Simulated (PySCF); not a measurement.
In(H)3(AsH3) (AsH6In), SMILES [AsH3].[InH3] (of its parts, which are bonded in the computed structure), neutral, multiplicity 1.

The structure is a stationary point at PBE-D3(BJ)/def2-TZVP. The def2 effective core potentials stand for the cores of In; spin–orbit coupling is left out.

The numbers are results of PBE-D3(BJ)/def2-TZVP in PySCF, not measurements.

Frequencies are harmonic and unscaled.

Modes within 1.5 cm⁻¹ of each other (mostly degenerate sets) share a row, with their intensities summed.

```tsv
mode	ν (cm⁻¹)	IR (km/mol)	moving atoms (share of kinetic energy)
1	74	0.0	H 100 %
2	105	3.9	As 57 %, In 40 %
3–4	151	0.4	H 98 %
5–6	352	7.7	H 95 %
7–9	573	587.9	H 98 %
10	873	85.3	H 97 %
11–12	974	12.6	H 99 %
13–14	1728	557.2	H 99 %
15	1733	16.7	H 100 %
16	2174	93.7	H 99 %
17–18	2197	83.2	H 99 %
```
